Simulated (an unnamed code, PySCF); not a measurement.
Gas-phase reaction R1 + R2 → P1, each structure at its B3LYP-D3(BJ)/def2-SVP stationary point, reached from a drawn start (curvature not checked).
R1, CH6O4Si (SMILES OC[Si](O)(O)O) (charge 0, multiplicity 1):
```xyz
12

O     -2.039     0.016     0.850
C     -0.897     0.822     0.604
Si     0.496    -0.193    -0.146
O      1.298    -1.216     0.879
O      1.686     0.754    -0.822
O     -0.344    -1.133    -1.233
H     -2.135    -0.571     0.086
H     -0.576     1.260     1.564
H     -1.130     1.689    -0.055
H      2.166    -0.924     1.180
H      1.410     1.463    -1.414
H      0.065    -1.967    -1.494
```
P1, CH8O5Si (SMILES O.OC[Si](O)(O)O) (charge 0, multiplicity 1, Z-matrix in Å and degrees):
```
Si
O 1 1.6586
H 2 0.9646 1 115.81
O 1 1.6610 2 109.71 3 -28.88
H 4 0.9748 1 107.21 2 137.20
O 1 1.6789 2 104.46 3 -149.87
H 6 0.9657 1 116.31 2 32.46
C 1 1.8856 2 118.96 3 90.29
H 8 1.1037 1 109.61 2 -33.22
H 8 1.1070 9 106.07 1 -122.18
O 8 1.4294 9 107.50 10 -120.55
H 11 0.9824 8 106.21 9 173.23
O 12 1.8208 11 158.57 8 46.43
H 13 0.9677 12 106.22 11 77.05
H 13 0.9793 14 102.96 12 108.00
```
R2: H2O (SMILES O), charge 0, multiplicity 1.

P less R. No zero-point or thermal terms. One arrangement of each flexible species, with no search for the lowest. No counterpoise correction.

Frozen-core correlation throughout.

Codes used: unnamed code (Gaussian orbitals); PySCF for the D3/D4 terms. No computed number here is a measurement.

```
level                     reaction energy (kJ/mol)
------------------------  ------------------------
PBE/def2-TZVPPD                              -36.5
BLYP/def2-TZVPPD                             -24.4
BLYP-D3(BJ)/def2-TZVPPD                      -39.6
B3LYP/def2-TZVPPD                            -27.7
B3LYP-D3(BJ)/def2-TZVPPD                     -40.1
wB97M-V/def2-TZVPPD                          -39.2
MP2/aug-cc-pV(T+d)Z                          -40.7
SCS-MP2/aug-cc-pV(Q+d)Z                        ___
CCSD/aug-cc-pV(D+d)Z                           ___
```

Q: Some entries are withheld; supply them.

A: 
- SCS-MP2/aug-cc-pV(Q+d)Z, reaction energy (kJ/mol): -32.3
- CCSD/aug-cc-pV(D+d)Z, reaction energy (kJ/mol): -38.7

The unnamed code is an electronic-structure program.
